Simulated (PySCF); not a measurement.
Molecule: 2-Bromothiophene (SMILES Brc1cccs1).

Atom-mapped SMILES (the numbers label the heavy atoms): `[Br:1][c:2]1[cH:3][cH:4][cH:5][s:6]1`. Hydrogens are named by the atom that carries them.

Geometry PBE0-D3(BJ)/def2-SVP throughout; GIAO in PySCF 2.14.0 with density-fitted response routines, gas phase, one conformer, non-relativistic; equivalent atoms averaged; functional PBE0.

Question: How do the absolute shieldings σ depend on the basis set? (ppm; last column core-seconds on shared hosts with different chips, so compare them loosely)

Answer: 
```tsv
basis set	functions	Br1	C2	C5	C3	C4	S6	H(C5)	H(C4)	H(C3)	core-s
STO-3G	50	2655.8	108.7	116.1	128.2	128.5	523.8	26.12	26.45	26.58	3
pcSseg-0	80	2128.0	45.7	48.7	55.4	57.7	290.2	26.04	26.06	26.20	6.2
6-31G	82	2278.3	65.3	69.8	74.1	78.2	333.2	25.51	25.60	25.64	5.9
6-31G*	112	2248.8	65.4	71.1	70.3	74.8	310.8	25.16	25.16	25.14	8.2
cc-pVDZ	116	2227.8	59.7	68.2	68.7	71.9	321.0	24.32	24.45	24.49	9.4
def2-SVP	121	2195.5	58.4	66.0	67.6	70.5	325.2	24.57	24.59	24.58	7.6
pcSseg-1	148	2112.6	45.5	50.0	48.8	52.7	244.3	24.20	24.21	24.15	19
aug-cc-pVDZ	182	2250.8	58.5	66.7	68.3	71.3	315.9	24.09	24.32	24.33	21
def2-TZVP	227	2180.2	45.9	53.7	51.7	55.3	207.9	24.23	24.37	24.37	21
cc-pVTZ	239	2197.1	48.4	54.6	52.9	56.7	273.9	24.06	24.27	24.28	31
pcSseg-2	292	2127.8	39.2	46.3	44.7	48.7	228.5	23.97	24.09	24.06	42
```

Question: Which nucleus moves most, in ppm?

Answer: Br1 (bromine bonded to C): from 2112.6 ppm with pcSseg-1 to 2655.8 ppm with STO-3G. The smallest spread is 2.15 ppm, at H(C5). Proton shifts span only some 12 ppm, so a few tenths of a ppm matter as much there as several ppm in carbon.

Question: Taking the largest basis, pcSseg-2 (292 functions), as the yardstick, rank the others by their worst heavy-atom deviation.

Answer: pcSseg-1 15.7 ppm (148 functions), def2-TZVP 52.4 ppm (227 functions), pcSseg-0 61.7 ppm (80 functions), cc-pVTZ 69.3 ppm (239 functions), def2-SVP 96.7 ppm (121 functions), cc-pVDZ 100.0 ppm (116 functions), 6-31G* 121.0 ppm (112 functions), aug-cc-pVDZ 123.0 ppm (182 functions), 6-31G 150.5 ppm (82 functions), STO-3G 528.0 ppm (50 functions).

Relativistic effects, spin–orbit coupling among them, are left out; they matter for Br and for the light atoms bonded to it.

A small basis that lands close on one nucleus may do so by chance; judge by the trend and by all nuclei.

Hardware used for the timed runs behind this: one thread of various AMD EPYC, Arm Neoverse and Intel Xeon processors (where recorded). Some machines were shared with other jobs.
